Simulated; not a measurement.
All-electron atom: Ti in [Ar] 3d2 4s2. Method: Dirac Kohn-Sham, PBE, spin-unpolarised, spherical densities, point nucleus; open shells fill j = l - 1/2 first; computed with a radial shooting solver on a logarithmic mesh with Libxc functionals.

Spin-orbit splittings of the eigenvalues, e(l+1/2) - e(l-1/2), with zeta = 2 splitting/(2l+1) and mean radii in bohr:

shell  occ.  splitting (eV)  zeta (eV)  <r> j=l-1/2  <r> j=l+1/2
2p        6           5.772      3.848       0.2881       0.2908
3p        6          0.6577     0.4384        1.081        1.089
3d        2         0.04609    0.01844        1.615        1.621

Time and hardware: the calculation behind this took 0.12 s of wall time on one thread (processor not recorded).
